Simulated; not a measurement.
Species: Mt I. Configuration: [Rn] 5f14 6d5 7s2 6f2 (a chosen configuration; the ground configuration is not known). All-electron calculation, scalar-relativistic Kohn-Sham, PBE, spin-polarised, spherical densities, point nucleus; open shells are filled with parallel spins first (spin-orbit coupling, left out, can overturn this in heavy ions). Program: a radial shooting solver on a logarithmic mesh with Libxc functionals.

Normalised radial functions P(r) = r R(r), r in bohr:

```
   r/bohr * 5f up, o 7s up, + 6f up (the largest magnitude, 1.26, reaches the edge; | marks zero, & curves that meet)
0.0005508                             &o
0.0006567                             &o
0.0007831                             &o
0.0009413                             &o
 0.001122                             &o
 0.001338                             &o
 0.001596                             &o
 0.001903                             &o
 0.002269                             & o
 0.002706                             & o
 0.003227                             & o
 0.003879                             & o
 0.004625                             &o
 0.005515                             &o
 0.006577                             &o
 0.007842                             &o
 0.009352                             &
  0.01115                             &
   0.0133                            o&
  0.01598                            o&
  0.01906                           o &
  0.02273                           o &
   0.0271                           o &
  0.03232                           o +*
  0.03853                            o+*
  0.04595                             &*
  0.05479                             +o*
  0.06586                             + o *
  0.07853                             +  o  *
  0.09365                             +  o    *
   0.1117                             +o         *
   0.1332                            o+            *
   0.1588                          o  +              *
   0.1893                         o   +              *
   0.2258                          o  +           *
   0.2714                             +o     *
   0.3236                            *+   o
   0.3859                  *          +     o
   0.4601          *                 +|   o
   0.5487    *                       &|
   0.6543  *                    o    +|
   0.7802    *               o        +
   0.9303        *             o      +
    1.118              *            o +
    1.333                   *         |+   o
     1.59                       *     |+          o
    1.896                          *  |+              o
    2.261                            *| +              o
    2.696                            *|  +          o
    3.215                             *  +      o
    3.834                             *   + o
    4.608                             *  o+
    5.495                             *o   +
    6.552                             &     +
    7.813                             &      +
    9.316                             &      +
    11.11                             &      +
    13.25                             &    +
     15.8                             &  +
    18.99                             & +
    22.64                             &+
       27                             &
    32.19                             &
```

5f up: eigenvalue -65.665 eV, 1 radial node at r = 0.316 bohr, <r> = 0.777 bohr, 90 % of the charge inside 1.18 bohr. 7s up: eigenvalue -20.359 eV, 6 radial nodes at r = 0.0107, 0.0468, 0.122, 0.263, 0.537, 1.17 bohr, <r> = 2.36 bohr, 90 % of the charge inside 3.36 bohr. 6f up: eigenvalue -0.654 eV, 2 radial nodes at r = 0.310, 1.03 bohr, <r> = 9.77 bohr, 90 % of the charge inside 14.5 bohr.

The calculation behind this took 0.63 s (wall time) on one thread (processor not recorded).
